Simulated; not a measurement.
Total energies of ZrCp*H3 (C10H18Zr) from the program at PBE0-D4/def2-TZVP, gas phase (1 Eh = 27.2114 eV = 2625.5 kJ/mol). The reference geometry is relaxed at r2SCAN-D4/def2-SVP.

```json
{"state": "charge 0 singlet", "geometry": "reference", "energy (Eh)": "-438.62353"}
{"state": "charge 1 doublet", "geometry": "reference", "energy (Eh)": "-438.32100"}
{"state": "charge 1 doublet", "geometry": "relaxed at r2SCAN-D4/def2-SVP", "energy (Eh)": "-438.33034"}
{"state": "free Zr atom (triplet)", "geometry": "–", "energy (Eh)": "-46.88229"}
{"state": "free C atom (triplet)", "geometry": "–", "energy (Eh)": "-37.80537"}
{"state": "free H atom (doublet)", "geometry": "–", "energy (Eh)": "-0.50104"}
```

In the def2 sets Zr takes a core potential; there is no spin–orbit coupling. Single mean-field runs in def2-TZVP are fitted with def2-universal-jkfit.

**Question.** Work out the vertical ionisation energy to the doublet.

**Answer.** E(charge 1 doublet) − E(charge 0 singlet) = -438.32100 − (-438.62353) = 0.30253 Eh = 8.23 eV. For comparison, −ε of the highest occupied level is 6.72 eV at this level, 1.51 eV less.

**Question.** How much does the charge 1 doublet relax, and what is the adiabatic ionisation energy?

**Answer.** Relaxation: -438.32100 − (-438.33034) = 0.00934 Eh = 0.25 eV. Adiabatic ionisation energy: 0.29319 Eh = 7.98 eV, without zero-point energy. 

**Question.** What is the binding energy per atom against free atoms?

**Answer.** Atoms: 1 × (-46.88229) + 10 × (-37.80537) + 18 × (-0.50104) = -433.95471 Eh. Binding: -433.95471 − (-438.62353) = 4.66882 Eh = 127.05 eV, or 4.38 eV for each of 29 atoms (no zero-point energy, no counterpoise term).

Time and hardware: 3 timed runs behind this (PBE0-D4/def2-TZVP single point; inputs of 29 atoms) took 4 to 16 s of wall time each, on one NVIDIA H100 GPU, with 2 threads of AMD EPYC 7R13. Launch command: `dft run in.yaml --threads 2 --pin off --events-out ev --progress --plain --max-ram 32768MiB --backend cuda --devices 0, --max-vram 18GiB`. The hosts and some GPUs were shared, so the times are rough. The program was a development build.
